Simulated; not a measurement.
Consider the substitution at a C–S bond: `C[S][GeH]([CH3])[Cl]` + `CBO` → `CBOC` + `[CH3][GeH]([SH])[Cl]`.

Calculated with an electronic-structure code (gas phase, PBE0-D4/def2-TZVP geometries, no zero-point term in ΔE). CCSD(T)/CBS is the MP2 limit (def2-TZVPP, def2-QZVPP) plus CCSD(T) − MP2 in def2-TZVPP, frozen cores. Functionals use def2-TZVPP. HSE06 is defined as in plane-wave codes. For Ge outer-core shells are correlated without core-valence functions, which leaves a few kJ/mol of doubt a bond. Scalar relativity is left out up to krypton. Each species was taken in one conformer, which may not be the lowest.

```
    level  ΔE (eV)
 HSE06-D4     0.33
CAM-B3LYP     0.23
```

Problem. What does CCSD(T)/CBS give? (Best estimate.)

Solution. Computed: +0.35 eV. The listed levels differ from it by -0.02, -0.12 eV.

Problem. What do rigid-rotor, harmonic-oscillator terms from PBE0-D4/def2-TZVP frequencies (298.15 K, 1 bar) make of the CCSD(T)/CBS value? (An estimate is asked.)

Solution. Computed: ΔZPE = -0.04 eV, ΔH = +0.30 eV, ΔS = -7 J/(mol·K), ΔG = +0.32 eV. Modes under 50 cm⁻¹ make the entropy rough.

Largest T1 diagnostic among the species: 0.012.

At CCSD(T), def2-SVP lies −0.17 eV from the extrapolated value and def2-TZVPP −0.04 eV. In def2-TZVPP, CCSD(T) changes the Hartree–Fock value by +0.10 eV (the triples alone add +0.02 eV) and MP2 changes it by +0.18 eV. Leaving LDA and LC-ωPBE aside and taking each functional with its dispersion term where it has one, the values, not all of them listed here, spread over 0.10 eV, from CAM-B3LYP-D4 to revPBE-D4. LDA lies −0.03 eV from PBE without D4.

CCSD(T)/CBS has its own doubt, a few kJ/mol and more with outer-core shells, so smaller differences from it don't rank the levels.

Wall times of runs on species here (8 to 12 atoms): HSE06-D4/def2-TZVPP single point (2 runs), 1.4 to 3.8 s each on 2 threads; CCSD(T)/def2-QZVPP single point, 5.9 min on one NVIDIA H100 GPU, with 3 threads. The processor wasn't recorded. Some GPUs were shared with other jobs. The program was a development build.
